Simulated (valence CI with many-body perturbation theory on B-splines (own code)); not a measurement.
**E1 line list for At LII**

Calculated by configuration interaction combined with many-body perturbation theory (CI+MBPT): six valence electrons over a frozen Dirac-Fock core [Ar] 3d10, a basis of 9 s, 9 p, 8 d, 6 f, 3 g, 1 h functions for each j, with the one-electron correlation potential Σ1 (screened to all orders), the two-electron term Σ2, the three-electron term Σ3, Breit, model QED; selected single and double excitations, second order for the rest, scaled by the run's own slope (own B-spline code, finite nucleus).

No measured spectrum was set against this ion. As an estimate, large intervals hold to a few tenths of a per cent, small ones and those within an open d or f shell to about a per cent. Among the levels kept, up to 630 cm⁻¹ of a level comes from second order outside the variational space, and about a tenth of that is noise between levels of different J, which matters for small intervals.

Lines 101 to 147 of 147 in falling wavelength, among levels below 3708.4 × 10³ cm⁻¹, chosen from the strongest by gf and those to the six lowest levels. Wavelengths and rates use the calculated energies. Electric multipoles are in the length gauge with retardation, E1 and E2 with the static RPA response of the core. Weak lines are less certain than strong ones. Lines between different terms over intervals too small for the method are left out, as are lines whose strength nearly cancels. The highest levels of a list are the least certain.

Levels are named by their leading jj configuration (3d3/2^4 stands for four electrons in 3d with j = 3/2), which in mixed levels can hold well under half, so a name can repeat and another be missing. Letters in brackets count levels of one name in rising energy.

```csv
λ vac (Å),Upper,Lower,A (s⁻¹),S (a.u.)
53.11,(4s^2 4p1/2 4p3/2^2 4d5/2) J=1 [a],(4s^2 4p1/2 4p3/2^3) J=2,1.01e+11,2.23e-02
51.92,(4s^2 4p1/2 4p3/2^2 4d5/2) J=1 [a],(4s^2 4p1/2 4p3/2^3) J=1,5.48e+10,1.14e-02
51.89,(4s^2 4p1/2^2 4d3/2 4d5/2) J=3,(4s^2 4p1/2^2 4p3/2 4d3/2) J=3,7.50e+10,3.62e-02
51.76,(4s^2 4p1/2 4p3/2^2 4d5/2) J=0,(4s^2 4p1/2 4p3/2^3) J=1,1.45e+11,9.89e-03
51.41,(4s^2 4p1/2^2 4p3/2 4d5/2) J=2,(4s^2 4p1/2^2 4p3/2^2) J=2,2.41e+11,8.09e-02
51.10,(4s^2 4p1/2^2 4d3/2 4d5/2) J=4,(4s^2 4p1/2^2 4p3/2 4d3/2) J=3,1.59e+11,9.44e-02
51.00,(4s^2 4p1/2 4p3/2^2 4d5/2) J=2 [a],(4s^2 4p1/2 4p3/2^3) J=2,3.50e+09,1.14e-03
50.85,(4s^2 4p1/2^2 4d3/2 4d5/2) J=2,(4s^2 4p1/2^2 4p3/2 4d3/2) J=3,1.49e+10,4.83e-03
50.84,(4s^2 4p1/2^2 4d3/2 4d5/2) J=3,(4s^2 4p1/2^2 4p3/2 4d3/2) J=2,2.17e+11,9.84e-02
50.73,(4s^2 4p1/2^2 4d3/2 4d5/2) J=2,(4s^2 4p1/2^2 4p3/2 4d3/2) J=1,1.79e+11,5.75e-02
50.16,(4s^2 4p1/2 4p3/2^2 4d5/2) J=3 [b],(4s^2 4p1/2 4p3/2^3) J=2,1.00e+09,4.37e-04
50.15,(4s^2 4p1/2^2 4d3/2 4d5/2) J=1,(4s^2 4p1/2^2 4p3/2 4d3/2) J=1,2.04e+11,3.82e-02
50.01,(4s^2 4p1/2^2 4d3/2 4d5/2) J=1,(4s^2 4p1/2^2 4p3/2 4d3/2) J=0,2.15e+11,3.98e-02
49.98,(4s^2 4p1/2^2 4p3/2 4d5/2) J=1,(4s^2 4p1/2^2 4p3/2^2) J=0,4.66e+11,8.61e-02
49.90,(4s^2 4p1/2 4p3/2^2 4d5/2) J=2 [a],(4s^2 4p1/2 4p3/2^3) J=1,8.63e+09,2.65e-03
49.84,(4s^2 4p1/2^2 4d3/2 4d5/2) J=2,(4s^2 4p1/2^2 4p3/2 4d3/2) J=2,1.92e+11,5.86e-02
49.28,(4s^2 4p1/2^2 4d3/2 4d5/2) J=1,(4s^2 4p1/2^2 4p3/2 4d3/2) J=2,3.00e+10,5.31e-03
49.21,(4s^2 4p1/2 4p3/2^2 4d5/2) J=2 [b],(4s^2 4p1/2 4p3/2^3) J=2,3.24e+11,9.53e-02
48.96,(4s^2 4p1/2 4p3/2^2 4d5/2) J=1 [b],(4s^2 4p1/2 4p3/2^3) J=2,2.50e+11,4.34e-02
48.78,(4s^2 4p1/2^2 4p3/2 4d5/2) J=3,(4s^2 4p1/2^2 4p3/2^2) J=2,8.95e+11,3.59e-01
48.19,(4s^2 4p1/2 4p3/2^2 4d5/2) J=2 [b],(4s^2 4p1/2 4p3/2^3) J=1,5.79e+11,1.60e-01
48.09,(4s^2 4p1/2 4p3/2^2 4d5/2) J=3 [c],(4s^2 4p1/2 4p3/2^3) J=2,1.17e+12,4.48e-01
47.94,(4s^2 4p1/2 4p3/2^2 4d5/2) J=1 [b],(4s^2 4p1/2 4p3/2^3) J=1,8.18e+11,1.34e-01
47.88,(4s^2 4p1/2^2 4p3/2 4d5/2) J=1,(4s^2 4p1/2^2 4p3/2^2) J=2,8.41e+10,1.37e-02
37.59,(4s 4p1/2^2 4p3/2^3) J=2,(4s^2 4p1/2^2 4p3/2^2) J=2,9.36e+11,1.23e-01
37.11,(4s 4p1/2^2 4p3/2^3) J=1,(4s^2 4p1/2^2 4p3/2^2) J=0,5.63e+11,4.26e-02
35.94,(4s 4p1/2^2 4p3/2^3) J=1,(4s^2 4p1/2^2 4p3/2^2) J=2,1.12e+12,7.70e-02
33.19,(4s^2 4p1/2 4p3/2^2 4d3/2) J=1 [a],(4s^2 4p1/2^2 4p3/2^2) J=0,4.68e+10,2.54e-03
32.26,(4s^2 4p1/2 4p3/2^2 4d3/2) J=2 [a],(4s^2 4p1/2^2 4p3/2^2) J=2,7.82e+09,6.48e-04
32.25,(4s^2 4p1/2 4p3/2^2 4d3/2) J=1 [a],(4s^2 4p1/2^2 4p3/2^2) J=2,9.49e+10,4.71e-03
31.87,(4s^2 4p1/2 4p3/2^2 4d3/2) J=3 [a],(4s^2 4p1/2^2 4p3/2^2) J=2,4.29e+10,4.80e-03
30.94,(4s^2 4p1/2 4p3/2^2 4d3/2) J=2 [b],(4s^2 4p1/2^2 4p3/2^2) J=2,2.04e+11,1.49e-02
30.74,(4s^2 4p1/2 4p3/2^2 4d3/2) J=1 [b],(4s^2 4p1/2^2 4p3/2^2) J=0,4.60e+10,1.98e-03
30.16,(4s^2 4p1/2 4p3/2^2 4d3/2) J=3 [b],(4s^2 4p1/2^2 4p3/2^2) J=2,3.76e+12,3.57e-01
30.07,(4s^2 4p1/2 4p3/2^2 4d3/2) J=1 [c],(4s^2 4p1/2^2 4p3/2^2) J=0,4.22e+12,1.70e-01
30.05,(4s^2 4p1/2 4p3/2^2 4d3/2) J=2 [c],(4s^2 4p1/2^2 4p3/2^2) J=2,4.27e+12,2.86e-01
29.93,(4s^2 4p1/2 4p3/2^2 4d3/2) J=1 [b],(4s^2 4p1/2^2 4p3/2^2) J=2,4.87e+12,1.93e-01
29.30,(4s^2 4p1/2 4p3/2^2 4d3/2) J=1 [c],(4s^2 4p1/2^2 4p3/2^2) J=2,8.17e+10,3.04e-03
29.21,(4s^2 4p1/2 4p3/2^2 4d5/2) J=1 [a],(4s^2 4p1/2^2 4p3/2^2) J=0,2.80e+10,1.03e-03
29.09,(4s^2 4p1/2 4p3/2^2 4d5/2) J=3 [a],(4s^2 4p1/2^2 4p3/2^2) J=2,4.06e+10,3.45e-03
28.48,(4s^2 4p1/2 4p3/2^2 4d5/2) J=1 [a],(4s^2 4p1/2^2 4p3/2^2) J=2,2.73e+10,9.34e-04
27.91,(4s^2 4p1/2 4p3/2^2 4d5/2) J=1 [b],(4s^2 4p1/2^2 4p3/2^2) J=0,3.92e+10,1.26e-03
27.86,(4s^2 4p1/2 4p3/2^2 4d5/2) J=2 [a],(4s^2 4p1/2^2 4p3/2^2) J=2,1.32e+09,7.04e-05
27.61,(4s^2 4p1/2 4p3/2^2 4d5/2) J=3 [b],(4s^2 4p1/2^2 4p3/2^2) J=2,2.16e+08,1.57e-05
27.32,(4s^2 4p1/2 4p3/2^2 4d5/2) J=2 [b],(4s^2 4p1/2^2 4p3/2^2) J=2,4.02e+10,2.02e-03
27.24,(4s^2 4p1/2 4p3/2^2 4d5/2) J=1 [b],(4s^2 4p1/2^2 4p3/2^2) J=2,5.96e+10,1.78e-03
26.97,(4s^2 4p1/2 4p3/2^2 4d5/2) J=3 [c],(4s^2 4p1/2^2 4p3/2^2) J=2,3.31e+10,2.25e-03
```

The run behind this took 16 min of wall time on one thread of Intel Xeon at 2.3 GHz. The host was shared with other jobs, which can slow a run.
